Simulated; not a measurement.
Input (wB97M-V/def2-TZVPD):

Input:
```yaml
crystal:
  periodic: [false, false, false]
  atoms:
    - {symbol: Sn, position_ang: [0.00131455, -0.00152662, 0.05631125]}
    - {symbol: H, position_ang: [-1.50929496, -0.22596275, -0.91061453]}
    - {symbol: H, position_ang: [0.93871414, -1.13670721, -0.99245238]}
    - {symbol: H, position_ang: [0.50485334, 1.43900107, -0.91249563]}
basis:
  gaussian:
    orbitals: def2-TZVPD
hamiltonian:
  xc: {name: wB97M-V}
total_charge: -1
output: {forces: true}
```

Output:

```
Functional definition: wB97M-V
integrals: 0.03 GiB planned
595 factors; their error is unknown
integrals: 0.06 GiB planned
231 factors; integrals over basis functions are off by at most 7.7e-6 eV
mean field: 0.29 GiB planned
mean field evaluation 1: about -5878.4098 eV, gradient 1.2e1 eV
mean field evaluation 2: about -5878.6600 eV, gradient 8.4e0 eV
mean field evaluation 4: about -5878.7661 eV, gradient 2.6e-1 eV
mean field evaluation 8: about -5878.8141 eV, gradient 9.3e-3 eV
mean field evaluation 16: about -5878.8141 eV, gradient 4.1e-5 eV
mean field -5878.81411666 eV, -216.0424339840 hartree, gradient 4.1e-5 eV, S^2 0.000000; 0 other end points of the search recorded, 0 dependent functions left out
the calculation of the forces begins
reference -5878.81416217 eV, -216.0424356565 hartree; 13, 13 occupied and 70, 70 virtual orbitals, 595 factors
Total energy: -5878.81416217 eV, -216.0424356565 hartree
Atom 0 at     0.001315    -0.001527     0.056311 Å, force    -0.006759     0.007819    -0.288554 eV/Å
Atom 1 at    -1.509295    -0.225963    -0.910615 Å, force     0.137852     0.020313     0.093651 eV/Å
Atom 2 at     0.938714    -1.136707    -0.992452 Å, force    -0.085324     0.103344     0.101096 eV/Å
Atom 3 at     0.504853     1.439001    -0.912496 Å, force    -0.045770    -0.131476     0.093807 eV/Å
Dipole moment:     0.006900    -0.008016     0.295670 e Å
```
